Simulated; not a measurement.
Reaction (redistribution): `[NH2][Zn][AlH][F]` + `C[SiH2]Br` → `[NH2][Zn][Br]` + `C[SiH2][AlH][F]`

Calculated with an electronic-structure code (gas phase, PBE0-D4/def2-TZVP geometries, no zero-point term in ΔE). CBS: MP2 limit from def2 TZ/QZ plus the TZ coupled-cluster correction, frozen cores. Functionals use def2-TZVPP. For Br outer-core shells are correlated without core-valence functions, which leaves a few kJ/mol of doubt a bond. Scalar relativity is left out up to krypton. One conformer a species, not always the lowest.

`[NH2][Zn][AlH][F]`:

Cartesian coordinates in Å:
```
N -0.677 -0.675 -1.963
Zn -0.081 -0.114 -0.335
Al 0.714 0.548 1.890
F -0.448 1.023 2.976
H -0.075 -0.817 -2.758
H -1.630 -0.570 -2.272
H 2.196 0.605 2.461
```

`C[SiH2]Br`:

Cartesian coordinates in Å:
```
C -0.617 0.720 0.378
Si 0.576 -0.465 -0.412
Br 0.287 -2.502 0.445
H -0.479 1.722 -0.039
H -0.456 0.769 1.457
H -1.648 0.409 0.197
H 1.984 -0.080 -0.152
H 0.353 -0.574 -1.874
```

`[NH2][Zn][Br]`:

Cartesian coordinates in Å:
```
N -0.264 0.111 -0.961
Zn 0.367 -0.239 0.705
Br 1.259 -0.784 2.676
H -1.228 -0.145 -1.129
H -0.133 1.057 -1.292
```

`C[SiH2][AlH][F]`:

```xyz
10

C     1.230   -0.820    0.700
Si   -0.141    0.467    0.615
Al   -1.327    0.468   -1.532
F    -2.518    1.598   -1.741
H     1.727   -0.790    1.672
H     1.982   -0.641   -0.071
H     0.832   -1.827    0.553
H     0.429    1.825    0.857
H    -1.125    0.223    1.712
H    -1.089   -0.502   -2.765
```

CCSD(T)/CBS gives -0.14 eV.

**Question.** Another level gave -0.08 eV. Which?
A. B2PLYP/def2-TZVPP
B. BLYP-D4/def2-TZVPP
C. HF/def2-TZVPP
D. CCSD(T)/def2-TZVPP

**Answer.** A. B2PLYP -0.08, CCSD(T)/def2-TZVPP -0.14, HF/def2-TZVPP -0.24, BLYP-D4 -0.03 eV.

Largest T1 diagnostic among the species: 0.016.

At CCSD(T), def2-SVP lies −0.15 eV from the extrapolated value and def2-TZVPP +0.00 eV. Leaving LDA and LC-ωPBE aside and taking each functional with its dispersion term where it has one, the values, not all of them listed here, spread over 0.12 eV, from PBE-QIDH to BLYP-D4. In def2-TZVPP, CCSD(T) changes the Hartree–Fock value by +0.11 eV (the triples alone add +0.02 eV) and MP2 by +0.17 eV.

Wall-clock times of runs on species here (5 to 10 atoms): BLYP-D4/def2-TZVPP single point (4 runs), 0.9 to 3.1 s each; CCSD(T)/def2-SVP single point (2 runs), 1.4 to 3.6 s each; PBE0-D4/def2-TZVPP single point (4 runs), 1.2 to 5.5 s each; PBE0-D4/def2-TZVP relaxation (4 runs), 7.5 s to 1.7 min each; CCSD(T)/def2-TZVPP single point (2 runs), 24 s to 1.9 min each; PBE0-D4/def2-TZVP vibrational analysis (4 runs), 42 s to 2.8 min each. They ran on 2 threads of Arm Neoverse V1 (where recorded). Some hosts were shared with other jobs. The program was a development build.
